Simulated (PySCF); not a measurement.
# Ga(NHMe2)H3: computed shieldings and shifts

Ga(NHMe2)H3, C2H10GaN.

Bonds: Ga1-N2 2.138 Å, N2-C3 1.461 Å, N2-C4 1.461 Å. Ga1 carries H12, H13, H14; N2 carries H5; C3 carries H6, H7, H8; C4 carries H9, H10, H11.

GIAO calculations in PySCF 2.14.0 with density-fitted response routines on the PBE0-D3(BJ)/def2-SVP structure: isolated species, non-relativistic, equivalent atoms averaged; basis pcSseg-1 (pcSseg-2 on Ga).

Question: Give the isotropic shieldings (ppm) with B3LYP, PBE, PBE0.

Answer: 
| atoms | environment | B3LYP | PBE | PBE0 |
| --- | --- | --- | --- | --- |
| Ga1 | Ga bonded to N, 3 H | 1466 | 1424 | 1492 |
| N2 | nitrogen bonded to 2 C, Ga, H | 215.2 | 213.0 | 223.6 |
| C3/C4 | carbon bonded to N, 3 H | 138.2 | 138.3 | 144.2 |
| H12/H13/H14 | hydrogen on a Ga bonded to N | 27.15 | 26.73 | 27.00 |
| H6/H7/H8/H9/H10/H11 | hydrogen on a carbon bonded to N | 28.88 | 28.68 | 28.78 |
| H5 | hydrogen on a nitrogen bonded to 2 C, Ga | 30.05 | 29.66 | 29.96 |
| HOMO–LUMO gap (eV) | – | 7.23 | 5.65 | 7.70 |

Question: And the chemical shifts, against references computed in the same way?

Answer: 
| atoms | nucleus, reference | B3LYP | PBE | PBE0 |
| --- | --- | --- | --- | --- |
| Ga1 | ⁷¹Ga, [Ga(H2O)6]3+ | 333 | 323 | 325 |
| N2 | ¹⁵N, NH3 | 48.3 | 52.1 | 42.0 |
| C3/C4 | ¹³C, TMS | 41.0 | 41.7 | 40.2 |
| H12/H13/H14 | ¹H, TMS | 4.24 | 4.47 | 4.27 |
| H6/H7/H8/H9/H10/H11 | ¹H, TMS | 2.50 | 2.52 | 2.48 |
| H5 | ¹H, TMS | 1.33 | 1.53 | 1.31 |

Question: Which part of the shielding of Ga1 depends on the functional?

Answer: Diamagnetic: B3LYP 2641, PBE 2641, PBE0 2642 ppm; paramagnetic: B3LYP -1174, PBE -1217, PBE0 -1150 ppm. The diamagnetic part, set mainly by inner electrons, hardly moves; the paramagnetic part goes with low-lying magnetically allowed excitations and carries the spread.

Question: What couplings does PBE/pcJ-1 (pcSseg-1 on Ga) (spin–dipole term only in couplings to heteroatoms) give?

Answer: ¹J(C3,H6) = 131.4, ¹J(N2,H5) = -65.8, ¹J(N2,C3) = -2.9, ²J(H12,H13) = 14.7, ²J(H6,H7) = -11.2, ²J(N2,H12) = -3.4, ³J(H5,H6) = 7.2, ³J(C3,H9) = 5.5, ³J(C3,H12) = 2.5 Hz (averaged over equivalent pairs; isotopes ¹³C, ¹H, ¹⁵N).

Relativistic effects, spin–orbit coupling among them, are left out; they matter for Ga and for the light atoms bonded to it. Experimental scales use liquid or dissolved standards, which lie at an offset from isolated NH3 (liquid NH3: subtract about 20 ppm).

Wall-clock times with 14 atoms in the input: B3LYP/pcSseg-1 Ga:pcSseg-2 NMR shielding, 55 s; PBE/pcSseg-1 Ga:pcSseg-2 NMR shielding, 72 s; PBE/pcJ-1 Ga:pcSseg-1 indirect spin-spin coupling, 81 s; PBE0/pcSseg-1 Ga:pcSseg-2 NMR shielding, 88 s. They ran on one thread of Intel Xeon at 2.5 GHz. Each time covers all that its run computed. The hosts were shared with other jobs.
